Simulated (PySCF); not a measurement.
Ligands exchanged one at a time, In CH3-N(CH3)2. Isolated molecules, 0 K electronic values unless said otherwise. One relaxed conformer stands for each flexible species; it need not be the lowest. Strings in code marks are SMILES.

Calculation: ωB97X-D3(BJ)/def2-TZVP // B3LYP-D3(BJ)/def2-SVP (PySCF). All candidates: neutral, multiplicity 1. Excitations are Tamm–Dancoff values on a coarser integration grid. The basis has no diffuse functions, so Rydberg states are missing or too high.

```
Item                   Result
-------------------  --------
HOMO                 -9.32 eV
S1 excitation (TDA)   5.00 eV
T1 excitation (TDA)   4.79 eV
```

Problem. Say which member has these values.
A) `C[N](C)[In]([CH3])[CH3]` (C–N–In–C torsion 180°)
B) `[CH3][In]([CH3])[CH3]`
C) `C[N](C)[In]([N](C)C)[N](C)C`
D) `C[N](C)[In]([CH3])[N](C)C` (C–N–In–N torsion 13°, N–In–N–C torsion 11°)

Solution. B, `[CH3][In]([CH3])[CH3]`. The others give `C[N](C)[In]([CH3])[CH3]` (C–N–In–C torsion 180°): -7.94 eV, 4.88 eV, 4.01 eV; `C[N](C)[In]([N](C)C)[N](C)C`: -8.05 eV, 4.27 eV, 3.77 eV; `C[N](C)[In]([CH3])[N](C)C` (C–N–In–N torsion 13°, N–In–N–C torsion 11°): -7.84 eV, 4.55 eV, 4.19 eV
